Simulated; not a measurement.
Single points on WCp(NO)2(CN) (C6H5N3O2W).

```yaml
crystal:
  periodic: [false, false, false]
  atoms:
    - {symbol: W, position_ang: [0.075880, 0.115959, -0.778401]}
    - {symbol: C, position_ang: [0.707392, -0.997785, 1.256870]}
    - {symbol: C, position_ang: [-0.716836, -1.003169, 1.222634]}
    - {symbol: C, position_ang: [-1.175703, 0.341354, 1.268589]}
    - {symbol: C, position_ang: [-0.026135, 1.194732, 1.327712]}
    - {symbol: C, position_ang: [1.136223, 0.366666, 1.322036]}
    - {symbol: H, position_ang: [1.351086, -1.877977, 1.236219]}
    - {symbol: H, position_ang: [-1.346546, -1.888580, 1.133897]}
    - {symbol: H, position_ang: [-2.217703, 0.663651, 1.256518]}
    - {symbol: H, position_ang: [-0.037940, 2.283899, 1.386136]}
    - {symbol: H, position_ang: [2.169535, 0.712377, 1.374463]}
    - {symbol: N, position_ang: [1.608806, 0.056945, -1.795041]}
    - {symbol: O, position_ang: [2.658670, 0.051666, -2.313806]}
    - {symbol: N, position_ang: [-0.652461, 1.467772, -1.793976]}
    - {symbol: O, position_ang: [-1.120611, 2.410047, -2.307965]}
    - {symbol: C, position_ang: [-0.917938, -1.482327, -1.692215]}
    - {symbol: N, position_ang: [-1.495699, -2.415247, -2.103680]}
basis:
  gaussian: {orbitals: def2-TZVP, initial_orbitals: start.molden}
correlation: {method: ccsd_t}
scf: {omitted_lower_state_checks: [starts]}
output: {orbitals: {seedname: orbitals}}
```

The file start.molden holds the orbitals of an earlier run on this structure, at another level or in another basis.

```sh
$ dft run in.yaml --threads 2 --pin off --events-out ev --progress --plain --max-ram 22528MiB --backend cuda --devices 0, --max-vram 18GiB
```

Shortened log:

```
Functional definition: HF
2823 factors; integrals over basis functions are off by at most 1.1e-3 eV
mean field evaluation 1: about -16586.6098 eV, gradient 4.0e1 eV
mean field evaluation 2: about -16588.6589 eV, gradient 2.3e0 eV
mean field evaluation 4: about -16589.8694 eV, gradient 2.7e0 eV
mean field evaluation 8: about -16589.8874 eV, gradient 5.2e-4 eV
mean field evaluation 16: about -16582.5820 eV, gradient 1.0e1 eV
mean field -16589.88735218 eV, -609.6671151629 hartree, gradient 7.1e-6 eV, S^2 0.000000; 0 other end points of the search recorded, 0 dependent functions left out; unrestricted orbitals would lower it
mean field evaluation 32: about -16590.8266 eV, gradient 4.9e-2 eV
11 core orbitals not correlated: weight in the atoms' cores, before any rotation towards them, 1.000 or more for the frozen orbitals, at most 0.000 for the correlated occupied ones
reference -16589.88735218 eV, -609.6671151629 hartree; 35, 35 occupied and 365, 365 virtual orbitals, 2823 factors
second order -69.13445664 eV of doubles, -0.00000000 eV of singles
cycle   1  -61.95722974 eV  change     7.2e0 eV  update   3.9e-1
cycle   2  -65.33329245 eV  change    -3.4e0 eV  update   2.5e-1
cycle   3  -66.10074190 eV  change   -7.7e-1 eV  update   7.3e-2
cycle   4  -66.27037154 eV  change   -1.7e-1 eV  update   3.8e-2
cycle   5  -66.19772813 eV  change    7.3e-2 eV  update   1.7e-2
cycle   6  -66.19568523 eV  change    2.0e-3 eV  update   9.7e-3
cycle   7  -66.19332847 eV  change    2.4e-3 eV  update   3.4e-3
cycle   8  -66.18927869 eV  change    4.0e-3 eV  update   1.7e-3
cycle   9  -66.18918415 eV  change    9.5e-5 eV  update   5.9e-4
cycle  10  -66.19044884 eV  change   -1.3e-3 eV  update   2.4e-4
cycle  11  -66.19008083 eV  change    3.7e-4 eV  update   1.5e-4
cycle  12  -66.18987706 eV  change    2.0e-4 eV  update   9.5e-5
cycle  13  -66.19005973 eV  change   -1.8e-4 eV  update   6.0e-5
cycle  14  -66.18990399 eV  change    1.6e-4 eV  update   4.4e-5
cycle  15  -66.19006265 eV  change   -1.6e-4 eV  update   2.8e-5
cycle  16  -66.19008013 eV  change   -1.7e-5 eV  update   2.0e-5
perturbative correction -4.35413861 eV, -0.1600116424 hartree
Total energy: -16660.43157091 eV, -612.2595673850 hartree
Checks for a lower state left out: starts
```

Run time 95 s (2 threads of AMD EPYC 7R13 on a shared host and a share (18 GiB) of an NVIDIA H100 80GB HBM3), peak host memory 3.8 GiB.

First input, but with `gaussian: {orbitals: def2-TZVP, fitting: {mean_field: def2-universal-jkfit}, initial_orbitals: start.molden}`, `hamiltonian: {xc: lda}` and without the key `correlation` (abridged; 2.2 s):

```
Functional definition: SPW92
mean field -16575.13960433 eV, -609.1251454258 hartree, gradient 2.1e-5 eV, S^2 0.000000
Total energy: -16575.13965059 eV, -609.1251471262 hartree
Checks for a lower state left out: starts
```

First input, but with `gaussian: {orbitals: def2-SVP, initial_orbitals: start.molden}`, `hamiltonian: {xc: pbe0, dispersion: d4}` and without the key `correlation` (abridged; 12 s, on the CPU threads alone):

```
Functional definition: PBE0
mean field -16663.93684830 eV, -612.3883839531 hartree, gradient 1.1e-5 eV, S^2 0.000000
Total energy: -16664.46598963 eV, -612.4078295380 hartree
Checks for a lower state left out: starts
```

First input, but with `gaussian: {orbitals: def2-TZVP, fitting: {mean_field: def2-universal-jkfit}, initial_orbitals: start.molden}`, `hamiltonian: {xc: pbe, dispersion: d4}`, `output: {forces: true, orbitals: {seedname: orbitals}}` and without the key `correlation` (abridged; 2.8 s):

```
Functional definition: PBE
mean field -16683.75478689 eV, -613.1166797630 hartree, gradient 2.5e-5 eV, S^2 0.000000
Total energy: -16684.36640516 eV, -613.1391563200 hartree
Atom 0 force    -0.076316    -0.113574     0.325423 eV/Å
Atom 1 force     0.082794    -0.147796    -0.035385 eV/Å
Atom 2 force    -0.094587    -0.157293    -0.067486 eV/Å
Atom 3 force    -0.158304     0.046440    -0.035016 eV/Å
Atom 4 force     0.014889     0.182286    -0.026552 eV/Å
Atom 5 force     0.164937     0.085448    -0.029043 eV/Å
Atom 6 force    -0.077954     0.116802    -0.000255 eV/Å
Atom 7 force     0.079018     0.110212     0.001145 eV/Å
Atom 8 force     0.133913    -0.038163    -0.002401 eV/Å
Atom 9 force     0.000852    -0.136291    -0.010338 eV/Å
Atom 10 force    -0.129072    -0.041741    -0.009521 eV/Å
Atom 11 force    -0.447242    -0.047044     0.287921 eV/Å
Atom 12 force     0.607932     0.010317    -0.346899 eV/Å
Atom 13 force     0.162026    -0.422880     0.288506 eV/Å
Atom 14 force    -0.258030     0.551472    -0.345305 eV/Å
Atom 15 force     0.005991     0.017252     0.020560 eV/Å
Atom 16 force    -0.010845    -0.015447    -0.015355 eV/Å
Dipole moment:     0.425199     0.692859     1.191618 e Å
Checks for a lower state left out: starts
```

As the first input, with `gaussian: {orbitals: def2-TZVP, fitting: {mean_field: def2-universal-jkfit}, initial_orbitals: start.molden}`, `hamiltonian: {xc: r2scan, dispersion: d4}` and without the key `correlation` (abridged; 2.8 s):

```
Functional definition: r2SCAN
mean field -16692.26552528 eV, -613.4294436302 hartree, gradient 8.9e-6 eV, S^2 0.000000
Total energy: -16692.42998811 eV, -613.4354875278 hartree
Checks for a lower state left out: starts
```

First input, but with `gaussian: {orbitals: def2-TZVP, fitting: {mean_field: def2-universal-jkfit}, initial_orbitals: start.molden}`, `hamiltonian: {xc: {name: LC-wPBE}}` and without the key `correlation` (abridged; 2.7 s):

```
Functional definition: LC-wPBE
mean field -16687.47618689 eV, -613.2534386907 hartree, gradient 2.5e-5 eV, S^2 0.000000
Total energy: -16687.47618690 eV, -613.2534386910 hartree
Checks for a lower state left out: starts
```

The first input with `gaussian: {orbitals: def2-SVP, initial_orbitals: start.molden}`, `hamiltonian: {xc: pbe, dispersion: d4}` and without the key `correlation` (abridged; 7 s, on the CPU threads alone):

```
Functional definition: PBE
mean field -16666.47735583 eV, -612.4817458825 hartree, gradient 1.7e-5 eV, S^2 0.000000
Total energy: -16667.08899306 eV, -612.5042231362 hartree
Checks for a lower state left out: starts
```

Geometry: r2SCAN-D4/def2-SVP.

In the def2 sets W takes a core potential; there is no spin–orbit coupling. LC-ωPBE has ω = 0.4 bohr⁻¹. Correlated methods freeze 11 core orbitals; core or outer-core shells of W are correlated, in sets that lack core-valence functions. Single mean-field runs in def2-TZVP are fitted with def2-universal-jkfit. At CCSD(T)/def2-TZVP the restricted singlet (for correlated methods, its reference) is unstable: a solution with broken spin symmetry lies lower. The restricted singlet is unstable towards broken spin symmetry in Hartree–Fock (as tested in another run); at LDA (SPW92)/def2-TZVP, PBE0-D4/def2-SVP, r2SCAN-D4/def2-TZVP, LC-ωPBE/def2-TZVP and others this wasn't settled.
